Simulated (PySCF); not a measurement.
Compound: C2H10OPSi2 (doublet state).
Z-matrix (Å and degrees, GFN2-xTB geometry), rows numbered from 1:
```
C 
C   1  1.4624
O   2  1.3944  1  111.63
Si  3  1.6208  2  130.07  1  -172.37
Si  4  2.3232  3  112.47  2    52.10
P   5  2.2498  4  110.64  3    -3.38
H   1  1.0706  2  119.90  3  -168.17
H   1  1.0705  2  119.73  3    15.57
H   2  1.1033  1  110.90  3   122.87
H   2  1.1198  1  110.37  3  -121.07
H   4  1.4568  3   97.62  2   175.03
H   4  1.4716  3  110.02  2   -70.10
H   5  1.4723  4  113.21  3   120.54
H   5  1.4714  4  114.75  3  -118.83
H   6  1.3815  5   96.46  4   155.61
H   6  1.3831  5   95.00  4    62.81
```

The hyperfine couplings belong to this conformer and change with its torsions.

Identity: `[CH2]CO[SiH2][SiH2]P` [radical].

Level of theory: UKS B3LYP, pcH-1 on C H O P Si, non-relativistic, mean-field spin-orbit, GIAO (PySCF 2.14.0). Isolated species at its GFN2-xTB geometry (one conformer only). The geometry wasn't refined by DFT: couplings that depend on bond lengths, twists or pyramidal angles can differ widely from those at the functional's own minimum. Stability of the SCF solution: not tested.

Problem. What is the g tensor, term by term?

Solution. 
```tsv
Δg (ppm)	1	2	3
relativistic mass correction	-133	-133	-133
gauge correction	5	33	15
orbital Zeeman/spin–orbit	45	488	716
total	-83	388	598
```

So g = 2.00224, 2.00271, 2.00292 and g_iso = 2.00262; the tensor is rhombic: the two nearest values differ by 31 % of g3 − g1. Axes: g3 points within 4° of the C1–H7 bond.

Problem. At 9.335 GHz, how far is the centre of the isotropic spectrum from where a free electron (g = 2.002319) resonates?

Solution. B = hν/(g μB) with μB/h = 13.99624 MHz/mT gives 333.10 mT for the free electron and 333.05 mT at g_iso, 0.05 mT lower.

Problem. What effective moment and Curie constant follow for a powder?

Solution. With the mean of g² = 4.0105 and S(S+1) = 0.75: μ_eff = √(⟨g²⟩S(S+1)) = 1.734 μB and χT = 0.12505·⟨g²⟩·S(S+1) = 0.376 cm³ K/mol (cgs; spin-Hamiltonian part alone).

Problem. What are the electron Larmor frequencies g μB B/h along the three axes at 340 mT?

Solution. 9.5281, 9.5303, 9.5313 GHz for g1, g2 and g3, a range of 3.2 MHz.

Problem. In a frozen sample, at which fields do the three g values resonate at 9.5, 34, 94 and 263 GHz (hyperfine left aside), and which band first spreads them over more than twice a line width of 0.3 mT?

Solution. 
| band | GHz | B(g3) mT | B(g2) mT | B(g1) mT | spread mT |
| --- | --- | --- | --- | --- | --- |
| X | 9.5 | 338.88 | 338.92 | 339.00 | 0.12 |
| Q | 34.0 | 1212.84 | 1212.97 | 1213.26 | 0.41 |
| W | 94.0 | 3353.15 | 3353.50 | 3354.29 | 1.14 |
| J | 263.0 | 9381.69 | 9382.68 | 9384.89 | 3.19 |

The spread grows in proportion to the frequency. W band is the first where it exceeds 0.6 mT.

The Mulliken spin populations are largest on C1 (+1.07) and C2 (-0.09). C1 is the only atom above +0.15. The angles at C1 add up to 359.9°, so it is planar; its axial dipolar tensor and the negative couplings of its protons fit spin in a p orbital normal to that plane.

The HOMO–LUMO gaps are 4.82 eV among the α and 5.49 eV among the β orbitals.

Hardware: one thread, Arm Neoverse V2 (aarch64), shared host. Cost: 85 s wall (with the writing of density and orbital grids), 0.96 GiB resident at most.
